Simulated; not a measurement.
The numbers below are computed, except where a source is named.
Ionisation ladder of fermium, from Fm88+ to Fm99+. Each ion is in the ground configuration listed by NIST, and IE = E(next ion) - E(this ion), with E = 0 for the bare nucleus. Code: a radial shooting solver on a logarithmic mesh with Libxc functionals. Model: Dirac Kohn-Sham, relativistic LDA (MacDonald-Vosko exchange, VWN5 correlation), spin-unpolarised, spherical densities, finite nucleus; open shells fill j = l - 1/2 first; Fermi nuclear charge, rms radius 5.89 fm (estimated from 0.836 A^(1/3) + 0.57 fm).

species  configuration  E (hartree)  IE, Delta-SCF (eV)  -e(HOMO) (eV)   HOMO  IE, NIST (eV)    kind  error (eV)
Fm88+         [Ne] 3s2  -23180.2240             14850.9        14757.4  3s1/2          14800  theory       +50.9
Fm89+         [Ne] 3s1  -22634.4640             15032.5        14943.6  3s1/2          15000  theory       +32.5
Fm90+             [Ne]  -22082.0310               30328          30089  2p3/2          30300  theory       +28.0
Fm91+     [He] 2s2 2p5  -20967.4977               30808          30567  2p3/2          30800  theory        +7.6
Fm92+     [He] 2s2 2p4  -19835.3411               31289          31048  2p3/2          31300  theory       -11.3
Fm93+     [He] 2s2 2p3  -18685.5014               31771          31530  2p3/2          31800  theory       -29.1
Fm94+     [He] 2s2 2p2  -17517.9433               38486          38172  2p1/2          38400  theory       +86.1
Fm95+     [He] 2s2 2p1  -16103.6061               39115          38801  2p1/2          39100  theory       +14.7
Fm96+         [He] 2s2  -14666.1660               39956          39715  2s1/2          40000  theory       -44.0
Fm97+         [He] 2s1  -13197.8103               40417          40194  2s1/2          40482  theory       -65.0
Fm98+             [He]  -11712.5039              158246         157122  1s1/2         158171  theory       +74.9
Fm99+              1s1   -5897.0759              160468         159371  1s1/2         160808  theory      -340.4

Reference values: NIST Atomic Spectra Database (exp. = measured, semi-emp. = semi-empirical, theory = theoretical value adopted there). Errors are taken from the NIST values before rounding. The ionisation energy per charge of the ion left behind rises most, in proportion, at Fm98+ ([He]), from 412.42 to 1598.4 eV. Spin polarisation and multiplet splitting are left out, so open shells lie too high by an amount that depends on their filling.

Beside tabulated values, note that spin-unpolarised runs miss the spin-polarisation part of the exchange energy of open shells.

Run times: 12 timed runs behind this took 0.01 to 0.04 s of wall time each (median 0.03 s), on one thread (processor not recorded).
